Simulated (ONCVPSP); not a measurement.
Cutoff test, Fr (Z = 87), ONCV

francium, optimised norm-conserving Vanderbilt (ONCV), made with ONCVPSP 4.0.1 (PBE, fully relativistic). Core [Xe] 4f14 5d10, reference 6s2 6p6 7s1. Waves: 6s+7s: rc 3.45 bohr, ncon 5, nbas 8, qcut 3.1 1/bohr, 2 projectors; 6p: rc 2.35 bohr, ncon 3, nbas 7, qcut 4.2 1/bohr, 1 projector; d scattering state at 0.12 Ha: rc 2.35 bohr, ncon 4, nbas 9, qcut 3.8 1/bohr, local. Local part: the d channel. Core correction: Teter function fitted to the true core (icmod 2), fcfact 0.7.

Open shells are filled in proportion to 2j + 1.

Question: For each optimised wave give the share of its norm inside rc, the residual kinetic energy above qcut (Ha) and the cutoffs (Ha) for errors of 10, 1, 0.1 and 0.01 mHa per electron.

Answer:

| wave | norm inside rc | residual KE | 10 mHa | 1 mHa | 0.1 mHa | 0.01 mHa |
| --- | --- | --- | --- | --- | --- | --- |
| 6s | 0.990 | 8.2e-05 | 1.4 | 2.5 | 5.0 | 12.9 |
| 7s | 0.125 | 1.1e-04 | 1.2 | 2.0 | 5.2 | 14.7 |
| 6p j=3/2 | 0.553 | 9.4e-05 | 3.8 | 6.8 | 9.4 | 30.4 |
| 6p j=1/2 | 0.703 | 1.1e-04 | 2.8 | 6.5 | 9.6 | 32.3 |
| d projector 1 j=5/2 | 0.194 | 1.4e-04 | 2.0 | 2.9 | 15.9 | 54.4 |
| d projector 1 j=3/2 | 0.215 | 4.2e-05 | 2.1 | 3.0 | 4.3 | 47.8 |

The occupied waves need 6.8 Ha and 9.6 Ha for 1 and 0.1 mHa. Its largest configuration-test error is -302 meV.

Time and hardware: the ONCVPSP run behind this took 7.4 s of wall time on one thread (processor not recorded).
